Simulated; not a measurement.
`NB1N=C1O` and `OC1=NB1` differ in one atom or group.

PBE0-D4/def2-TZVP geometries, multiplicity 1. Each molecule was computed in one conformer, which needn't be the lowest.

```tsv
property	`NB1N=C1O`
size of the dipole moment (PBE/def2-TZVPP) / D	1.54
LUMO energy (ωB97M-V/def2-TZVPP) / eV	2.00
HOMO energy (PBE/def2-TZVPP) / eV	-5.78
size of the dipole moment (ωB97M-V/def2-TZVPP) / D	1.57
LUMO energy (PBE/def2-TZVPP) / eV	-0.74
size of the dipole moment (B3LYP/def2-TZVPP) / D	1.59
```

(1) Give the same properties after the change, and the shifts. (Estimate.)

## Answers

(1) The program gave:
| property | `OC1=NB1` | shift |
| --- | --- | --- |
| size of the dipole moment (PBE/def2-TZVPP) / D | 1.15 | -0.39 |
| LUMO energy (ωB97M-V/def2-TZVPP) / eV | 1.53 | -0.47 |
| HOMO energy (PBE/def2-TZVPP) / eV | -6.32 | -0.54 |
| size of the dipole moment (ωB97M-V/def2-TZVPP) / D | 1.05 | -0.52 |
| LUMO energy (PBE/def2-TZVPP) / eV | -1.67 | -0.93 |
| size of the dipole moment (B3LYP/def2-TZVPP) / D | 1.03 | -0.56 |

With PBE0 the HOMO falls by 0.55 eV and the LUMO falls by 0.95 eV, so the gap narrows by about 0.40 eV. PBE moves the HOMO by -0.54 eV and ωB97M-V by -0.56 eV. The zero-point energy changes by -49.5 kJ/mol with -6 modes. Dipoles are sizes alone; their direction can turn.

B3LYP here is the variant with VWN-RPA as its local correlation; programs differ in this.

Positive LUMOs are unbound, so they and the gaps depend on the basis.

Wall times of runs on species here (6 to 8 atoms): PBE0-D4/def2-TZVPP single point (2 runs), 1.2 to 2.7 s each; B97M-V/def2-TZVPP single point (2 runs), 3.9 to 9 s each; wB97M-V/def2-TZVPP single point (2 runs), 4.7 to 11 s each; PBE0-D4/def2-TZVP relaxation (2 runs), 13 to 24 s each; PBE0-D4/def2-TZVP vibrational analysis (2 runs), 36 s to 1.9 min each. They ran on 2 threads of Arm Neoverse V1 or Arm Neoverse V2. The hosts were shared, and the program was a development build.
